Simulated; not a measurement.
Q: Th, 90 electrons, occupied as [Rn] 6d2 7s2. Calculated with a radial shooting solver on a logarithmic mesh with Libxc functionals: scalar-relativistic Kohn-Sham, r2SCAN, spin-polarised, spherical densities, finite nucleus; open shells are filled with parallel spins first (spin-orbit coupling, left out, can overturn this in heavy ions); meta-GGA in the generalised Kohn-Sham scheme; Fermi nuclear charge, rms radius 5.7848 fm; hard spherical wall at 12 bohr. Some entries of the table are withheld. Estimate them.

| orbital | occ. | eigenvalue (hartree) | r(max) (bohr) | <r^2> (bohr^2) |
|---|---|---|---|---|
| 1s down | 1 | -4043.770 | 0.008451 | 0.0002786 |
| 1s up | 1 | -4043.770 | 0.008451 | 0.0002786 |
| 2s up | 1 | -751.1947 | 0.04994 | 0.004173 |
| 2s down | 1 | -751.1931 | 0.04994 | 0.004173 |
| 2p up | 3 | -628.9269 | 0.04243 | 0.003690 |
| 2p down | 3 | -628.9257 | 0.04243 | 0.003690 |
| 3s up | 1 | -188.8081 | 0.1411 | 0.02669 |
| 3s down | 1 | -188.8078 | 0.1411 | 0.02669 |
| 3p up | 3 | -154.5380 | 0.1433 | 0.02841 |
| 3p down | 3 | -154.5376 | 0.1433 | 0.02841 |
| 3d up | 5 | -123.6385 | 0.1172 | 0.02365 |
| 3d down | 5 | -123.6376 | 0.1172 | 0.02365 |
| 4s up | 1 | -47.78429 | 0.3149 | 0.1240 |
| 4s down | 1 | -47.78335 | 0.3149 | 0.1240 |
| 4p up | 3 | -36.53602 | 0.3353 | 0.1439 |
| 4p down | 3 | -36.53530 | 0.3353 | 0.1439 |
| 4d up | 5 | -24.78322 | 0.3389 | 0.1580 |
| 4d down | 5 | -24.78223 | 0.3389 | 0.1580 |
| 4f up | 7 | -12.22149 | 0.2970 | 0.1611 |
| 4f down | 7 | -12.22027 | 0.2970 | 0.1611 |
| 5s up | 1 | -10.56322 | 0.6609 | 0.5461 |
| 5s down | 1 | -10.55891 | 0.6608 | 0.5462 |
| 5p up | 3 | -7.14105 | 0.7325 | 0.6918 |
| 5p down | 3 | -7.13718 | 0.7325 | 0.6923 |
| 5d up | 5 | -3.40276 | 0.8331 | 0.9804 |
| 5d down | 5 | -3.39989 | 0.8333 | 0.9805 |
| 6s up | 1 | -1.72430 | 1.420 | 2.689 |
| 6s down | 1 | -1.71509 | 1.416 | 2.643 |
| 6p up | 3 | -0.89532 | 1.686 | 4.050 |
| 6p down | 3 | -0.86551 | 1.672 | 3.925 |
| 7s up | 1 | -0.17829 | 3.496 | 17.72 |
| 7s down | 1 | -0.14615 | 3.690 | 20.53 |
| 6d up | 2 | -0.13034 | 2.424 | (1) |
| 6d down | 0 | -0.08054 | 2.399 | (2) |
| 7p up | 0 | -0.04077 | (3) | 31.74 |
| 7p down | 0 | -0.02866 | (4) | 32.39 |
| 7d up | 0 | 0.08182 | 7.913 | 57.92 |
| 7d down | 0 | 0.12041 | 6.987 | 48.43 |

A: 
(1) 6d up <r^2> (bohr^2): 11.11
(2) 6d down <r^2> (bohr^2): 12.67
(3) 7p up r(max) (bohr): 4.717
(4) 7p down r(max) (bohr): 4.907

The run behind this took 0.37 s (wall time) on one thread (processor not recorded).
